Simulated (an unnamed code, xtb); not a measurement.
## C5H6F2S: 8 structures ranked

8 gas-phase structures of C5H6F2S, from a drawn sample of its isomers (lower ones may exist). Each was relaxed with GFN2-xTB; where two conformers were screened, the lower at r2SCAN-D4/def2-SVP//GFN2-xTB is listed:

A. `FC1(F)CCC(=S)C1`, a singlet
B. `FC(F)C1=CSCC1`, a singlet
C. `FC1=CCC[C@H](F)S1`, a singlet
D. `C[C@@]1(F)CC(=S)[C@@H]1F`, a singlet
E. `C[C@@H]1CSC1=C(F)F`, a singlet
F. `C=C1SCCC1(F)F`, a singlet
G. `FC(F)[C@@H]1C=CSC1`, a singlet
H. `FC1=CC[C@H](F)CS1`, a singlet

**Question.** Make a reasoned guess at their ranking by r2SCAN-D4/def2-SVP//GFN2-xTB single-point energy.

**Answer.** Calculated order at r2SCAN-D4/def2-SVP//GFN2-xTB: A (0.0), F (22.5), B (34.6), G (36.8), H (56.4), C (56.8), E (122.9), D (142.4) kJ/mol. Less than 1 kcal/mol parts B and G; H and C, so the order within those pairs means little.

Energies above the lowest of each column, in kJ/mol; the last columns are at r2SCAN-D4/def2-SVP geometries and were run for some of them only (a dash: not run or not comparable):

```json
{"structure": "A", "GFN2-xTB": "0.0", "HF/STO-3G": "8.1", "r2SCAN-D4/def2-SVP//GFN2-xTB": "0.0", "r2SCAN-D4/def2-SVP": "0.0", "CCSD(T)/def2-SVP + ΔMP2/def2-TZVPP": "0.0"}
{"structure": "F", "GFN2-xTB": "39.8", "HF/STO-3G": "0.0", "r2SCAN-D4/def2-SVP//GFN2-xTB": "22.5", "r2SCAN-D4/def2-SVP": "22.8", "CCSD(T)/def2-SVP + ΔMP2/def2-TZVPP": "15.7"}
{"structure": "B", "GFN2-xTB": "40.5", "HF/STO-3G": "8.6", "r2SCAN-D4/def2-SVP//GFN2-xTB": "34.6", "r2SCAN-D4/def2-SVP": "35.1", "CCSD(T)/def2-SVP + ΔMP2/def2-TZVPP": "21.9"}
{"structure": "G", "GFN2-xTB": "44.7", "HF/STO-3G": "17.4", "r2SCAN-D4/def2-SVP//GFN2-xTB": "36.8", "r2SCAN-D4/def2-SVP": "36.3", "CCSD(T)/def2-SVP + ΔMP2/def2-TZVPP": "19.7"}
{"structure": "H", "GFN2-xTB": "49.5", "HF/STO-3G": "9.0", "r2SCAN-D4/def2-SVP//GFN2-xTB": "56.4", "r2SCAN-D4/def2-SVP": "58.9", "CCSD(T)/def2-SVP + ΔMP2/def2-TZVPP": "–"}
{"structure": "C", "GFN2-xTB": "54.1", "HF/STO-3G": "2.3", "r2SCAN-D4/def2-SVP//GFN2-xTB": "56.8", "r2SCAN-D4/def2-SVP": "–", "CCSD(T)/def2-SVP + ΔMP2/def2-TZVPP": "–"}
{"structure": "E", "GFN2-xTB": "91.6", "HF/STO-3G": "60.1", "r2SCAN-D4/def2-SVP//GFN2-xTB": "122.9", "r2SCAN-D4/def2-SVP": "–", "CCSD(T)/def2-SVP + ΔMP2/def2-TZVPP": "–"}
{"structure": "D", "GFN2-xTB": "114.8", "HF/STO-3G": "130.3", "r2SCAN-D4/def2-SVP//GFN2-xTB": "142.4", "r2SCAN-D4/def2-SVP": "–", "CCSD(T)/def2-SVP + ΔMP2/def2-TZVPP": "–"}
```

CCSD(T)/def2-SVP + ΔMP2/def2-TZVPP puts A lowest of those it was run on; HF/STO-3G picks F. CCSD(T)/def2-SVP + ΔMP2/def2-TZVPP orders those it was run on as A (0.0), F (15.7), G (19.7), B (21.9) kJ/mol. Less than 1 kcal/mol parts F and G; G and B, so the order within those pairs means little. Some further structures that were screened fall inside this span and aren't listed. Flexible structures stand in one conformer each, not always the lowest. Frequencies (GFN2-xTB) were run for A, B, F, G alone. The ΔMP2 step shifts differences by up to 17.0 kJ/mol, which makes them less sure. ΔMP2 is the change of the MP2 energy from the smaller to the larger basis.

Over these structures GFN2-xTB departs from r2SCAN-D4/def2-SVP//GFN2-xTB by 12.9 kJ/mol on average once a common shift is removed. The r2SCAN-D4/def2-SVP//GFN2-xTB energy: about 2.1 s on a shared host (unnamed code, xtb 6.7.1).

Hardware for the timed runs behind this: 4 threads of Arm Neoverse V2. The machines were shared, and the unnamed code was a development build.
